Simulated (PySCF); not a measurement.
Input for PySCF:
```python
from pyscf import gto, scf, mp

mol = gto.Mole()
mol.atom = '''
    Cl    1.36638904   -1.14730596   -0.08255112
    C    -0.00000000    0.00000000   -0.00000000
    Cl    0.62363357    1.67300521   -0.04774290
    Cl   -1.08853507   -0.26951840   -1.39017836
    Cl   -0.90148753   -0.25618086    1.52047238
'''
mol.basis = 'sto-3g'
mol.charge = 1
mol.spin = 1
mol.verbose = 4
mol.build()

mf = scf.UHF(mol)
mf.kernel()

pt = mp.MP2(mf)
pt.kernel()
print('E(MP2) = %.10f' % pt.e_tot)
```

### Question
What is the computed total energy (MP2/STO-3G (PySCF))?

### Answer
-1855.3803 Eh

### Question
What is the nuclear repulsion energy at this geometry (the same for any method and all-electron basis)?

### Answer
435.4819 Eh

### Question
What is the computed SCF-reference <S^2> (MP2/STO-3G)?

### Answer
0.753

These values belong to the state on which the SCF converged, which isn't shown to be the lowest. The CCl4 cation is held here at a regular tetrahedron, which isn't its relaxed structure: it would distort (Jahn–Teller effect).
